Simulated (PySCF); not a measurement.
## How methods differ on the ionisation energy of Es⁶⁶⁺

Es⁶⁶⁺ [Ar] 3d10 4s2 4p3 (4S) → Es⁶⁷⁺ [Ar] 3d10 4s2 4p2 (3P), as a difference of total energies. Computed with PySCF 2.14 in an uncontracted even-tempered set (17 s from 11 bohr⁻², ratio 2.5; 14 p from 15 bohr⁻², ratio 2.5; 7 d from 26 bohr⁻², ratio 2.5; 4 f from 69 bohr⁻², ratio 2.7; 4 g from 100 bohr⁻², ratio 2.7), with scalar relativity by spin-free X2C-1e. Correlated levels: outer shells: [Ne] frozen; virtual orbitals above 40 to 60 times the deepest correlated orbital energy dropped. The calculations carry no spin-orbit coupling.

| method | ionisation energy (eV) |
| --- | --- |
| UHF | 4849.8 |
| LDA | 4850.8 |
| PBE | 4850.3 |
| PBE0 | 4850.6 |
| r2SCAN | 4851.6 |
| BLYP | 4850.8 |
| TPSS | 4850.5 |
| MP2 (outer shells) | 4851.1 |
| SCS-MP2 (outer shells) | 4850.7 |

Spin-orbit coupling is strong in these open shells (close to jj coupling). The scalar numbers leave it out and a first-order estimate fails, so it can dominate the gap to the real levels.

Breit and QED terms and the two-electron picture change are absent.

For comparison: 4700 ± 40 eV (theoretical estimate listed by NIST; NIST Atomic Spectra Database, ionization energies).
